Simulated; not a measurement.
CH₈N₂Si₂, SMILES `C=N[SiH](N)[SiH3]`. Total charge 0; spin multiplicity 1. All single points use the PBE0-D4/def2-TZVP geometry. It is one conformer, not always the lowest.

```xyz
13

C    -1.295    2.082   -0.273
N    -1.210    0.834   -0.146
Si    0.257   -0.076   -0.451
N     0.044   -1.385   -1.532
Si    0.929   -0.911    1.631
H    -2.232    2.604   -0.046
H    -0.466    2.727   -0.611
H     1.282    0.824   -1.066
H    -0.516   -2.179   -1.265
H    -0.020   -1.215   -2.523
H     0.017   -2.007    2.064
H     2.311   -1.458    1.554
H     0.900    0.161    2.663
```

(1) What is the dipole moment at r2SCAN/def2-TZVPP? (Best estimate.)

(2) And with PBE, B3LYP, ωB97M-V? (Best estimate.)

(3) Give the Mulliken charges with r2SCAN, ωB97M-V, B3LYP in def2-TZVPP. (Best estimate.)

Results:

(1) Computed: 1.52 D, with components (-0.42, 0.56, -1.35) D in this frame, pointing from negative to positive charge.

(2) The calculation gave: PBE 1.48 D, B3LYP 1.55 D, ωB97M-V 1.62 D.

(3) The calculation gave: 
```csv
atom,r2SCAN,ωB97M-V,B3LYP
C1,0.02,-0.08,-0.10
N2,-0.32,-0.28,-0.26
Si3,0.48,0.39,0.46
N4,-0.44,-0.35,-0.39
Si5,0.15,0.03,0.14
H6,0.07,0.11,0.11
H7,0.05,0.09,0.08
H8,-0.12,-0.06,-0.12
H9,0.16,0.12,0.14
H10,0.15,0.11,0.13
H11,-0.07,-0.03,-0.06
H12,-0.07,-0.02,-0.06
H13,-0.07,-0.02,-0.06
```

B3LYP here is the variant with VWN-RPA as its local correlation; programs differ in this.

Wall-clock times of runs on this molecule (13 atoms): PBE0-D4/def2-TZVPP single point, 4.2 s; wB97M-V/def2-TZVPP single point, 15 s; PBE0-D4/def2-TZVP relaxation, 46 s. They ran on 4 threads of Arm Neoverse V1. The hosts were shared, and the program was a development build.
